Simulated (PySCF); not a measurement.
Ligands exchanged one at a time, B CH3-SiH3. Gas-phase values, no solvent. Strings in code marks are SMILES.

Computed with TPSSh-D3(BJ)/def2-TZVP // PBE0-D3(BJ)/def2-TZVP run with PySCF 2.14.0. All candidates: neutral, multiplicity 1. Excitations are Tamm–Dancoff values on a coarser integration grid. The basis has no diffuse functions, so Rydberg states are missing or too high.

```json
{
  "HOMO–LUMO gap": "7.18 eV",
  "dipole_moment": "0.01 D",
  "S1 excitation (TDA)": "6.48 eV"
}
```

Q: Which member has these values?
(A) `[SiH3]B([SiH3])[SiH3]`
(B) `CB(C)[SiH3]`
(C) `CB([SiH3])[SiH3]`
(D) `CB(C)C`

A: D, `CB(C)C`. The others give `[SiH3]B([SiH3])[SiH3]`: 3.88 eV, 0.10 D, 3.33 eV; `CB([SiH3])[SiH3]`: 4.20 eV, 1.32 D, 3.65 eV; `CB(C)[SiH3]`: 5.26 eV, 1.36 D, 4.76 eV
